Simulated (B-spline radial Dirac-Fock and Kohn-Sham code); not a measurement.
# Form factor and incoherent scattering function of U¹⁴⁺

System: uranium as U¹⁴⁺, [Xe] 4f14 5d10.

Input of the calculation (task.json; shells as n, l, electrons):

```json
{"items": [{
  "Z": 92,
  "q": 14,
  "cfg": [[1, 0, 2], [2, 0, 2], [2, 1, 6], [3, 0, 2], [3, 1, 6], [3, 2, 10], [4, 0, 2], [4, 1, 6], [4, 2, 10], [4, 3, 14], [5, 0, 2], [5, 1, 6], [5, 2, 10]],
  "A": 238,
  "rrms": 5.8571,
  "do": ["scatter"],
  "s": [0.0, 0.05, 0.1, 0.15, 0.2, 0.25, 0.3, 0.35, 0.4, 0.45, 0.5, 0.6, 0.7, 0.8, 0.9, 1.0, 1.1, 1.2, 1.4, 1.6, 1.8, 2.0, 2.5, 3.0, 3.5, 4.0, 5.0, 6.0],
  "pz": [0, 0.1, 0.2, 0.3, 0.4, 0.5, 0.6, 0.8, 1.0, 1.2, 1.4, 1.6, 1.8, 2.0, 2.5, 3.0, 4.0, 5.0, 7.0, 10.0, 15.0, 20.0, 30.0, 40.0, 60.0, 100.0],
  "hv_scatter": [1000, 2000, 5000, 10000, 20000, 50000, 100000, 500000]
}]}
```

Run with: `python xray_run.py task.json out`

Method: relativistic Hartree-Fock (Dirac-Fock) wave functions, averaged over the configuration. Computed with a radial finite-basis atomic code. f₀ is the Fourier transform of the spherical electron density, S the Waller-Hartree incoherent function, and s = sin θ/λ. The electron scattering factor follows from the Mott-Bethe formula f_e = 0.023934 Å⁻¹·(Z − f₀)/s².

```
s (Å⁻¹)      f₀       S  f_e (Å)
      0  78.000   0.000        –
   0.05  77.677   0.273  137.125
    0.1  76.724   1.064   36.562
   0.15  75.190   2.287   17.881
    0.2  73.152   3.829   11.278
   0.25  70.705   5.568    8.155
    0.3  67.955   7.400    6.394
   0.35  65.013   9.250    5.273
    0.4  61.980  11.077    4.491
   0.45  58.946  12.865    3.907
    0.5  55.987  14.616    3.448
    0.6  50.493  18.028    2.760
    0.7  45.729  21.334    2.260
    0.8  41.703  24.489    1.881
    0.9  38.299  27.421    1.587
      1  35.365  30.082    1.355
    1.1  32.765  32.465    1.172
    1.2  30.404  34.596    1.024
    1.4  26.221  38.289    0.803
    1.6  22.697  41.494    0.648
    1.8  19.859  44.399    0.533
      2  17.684  47.078    0.445
    2.5  14.338  52.923    0.297
      3  12.304  57.502    0.212
    3.5  10.500  60.892    0.159
      4   8.821  63.424    0.124
      5   6.374  67.030    0.082
      6   5.133  69.533    0.058
```

f₀ starts at the number of electrons, 78, and has fallen to half at s ≈ 0.88 Å⁻¹. The sum of ⟨r²⟩ over the electrons is 17.62 bohr². For an ion f_e diverges as s goes to zero, because of the net charge.
